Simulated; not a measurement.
Results of a calculation; reference values are marked as such.
Exchange energies: the exact (Fock) value of the Kohn-Sham orbitals and density-functional approximations, as 100 (|E| - |E exact|)/|E exact|, negative where the magnitude is too small. Species: Kr3+ [Ar] 3d10 4s2 4p3; Lu2+ [Xe] 4f14 6s1; Sn20+ [Ar] 3d10 4s2. Code: a radial shooting solver on a logarithmic mesh with Libxc functionals. Model: non-relativistic Kohn-Sham, exchange-only LDA, spin-polarised, spherical densities, point nucleus. Every spin shell is full or empty, so the densities are truly spherical. Functionals are evaluated on that one density, not self-consistently.

functional           Kr3+      Lu2+     Sn20+
exact (hartree)  -92.6390  -281.962  -140.381
LDA                 -5.53     -3.81     -5.35
PBEsol              -2.50     -1.66     -2.47
PW86                +0.07     -0.10     -0.15
OPTX                +0.93     +1.98     +1.09
WC                  -0.94     -0.43     -1.01
AM05                -5.07     -3.58     -4.89
B86b                +0.10     +0.25     -0.03
G96                 +0.37     +0.69     +0.30
EV93                +0.05     -0.24     -0.06
APBE                +0.46     +0.51     +0.31
TPSS                -0.07     -0.17     -0.29
revTPSS             -0.78     -0.69     -0.95
SCAN                +0.27     +0.25     +0.14
Tao-Mo              -0.64     -0.62     -0.84
MVS                 +0.05     +0.21     -0.06

Cost: 3 timed runs behind this took 0.12 to 0.27 s of wall time each, on one thread (processor not recorded).
